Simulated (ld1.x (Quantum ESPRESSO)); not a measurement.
PBE ultrasoft dataset for Sr (Z = 38), scalar-relativistic all-electron reference.

```
Element                 : strontium (Sr)
Generator               : ld1.x (Quantum ESPRESSO) 7.5
Type                    : ultrasoft
Functional              : PBE
Relativity              : scalar-relativistic
Frozen core             : [Kr]
Valence charge          : 2
Reference configuration : 4d0 5s2 5p0
Partial waves           : 5s (bound): rcut 3.70, rcutus 4.15 bohr; 5s channel at 2.55 Ry: rcut 3.70, rcutus 4.15 bohr; 5p (bound, empty): rcut 3.40, rcutus 3.80 bohr; 5p channel at 1 Ry: rcut 3.40, rcutus 3.80 bohr; 4d (bound, empty): rcut 2.30, rcutus 2.70 bohr; 4d channel at 0.6 Ry: rcut 2.30, rcutus 2.70 bohr
Local potential         : all-electron potential smoothed inside 2.10 bohr (lloc = -1)
Core correction         : Bessel-smoothed model core inside 1.60 bohr
Augmentation charge     : built from norm-conserving waves at rcut, not smoothed further
```

All-electron outer shells of the reference configuration (PBE, scalar-relativistic, ld1.x):

```
shell  level (eV)  outermost node (bohr)  outermost maximum (bohr)
   4s      -40.90                   0.59                      1.19
   4p      -22.82                   0.61                      1.33
   5s       -3.53                   1.65                      3.72
   5p       -1.28                   1.96                      4.83
   4d       -1.28                   0.65                      2.12
```

**Question.** Does the generator finish with these settings?

**Answer.** No. ld1.x (Quantum ESPRESSO) 7.5 stopped with "chargeps: negative rho": the pseudo-density turned negative during the self-consistent test, most likely because a state had been found with a wrong node count and its wave set to zero before. Before that it printed "Warning: n=1, l=0 expected 0 nodes, found 1".

Timing: the run behind this lasted 0.4 s of wall time on one thread (processor not recorded).
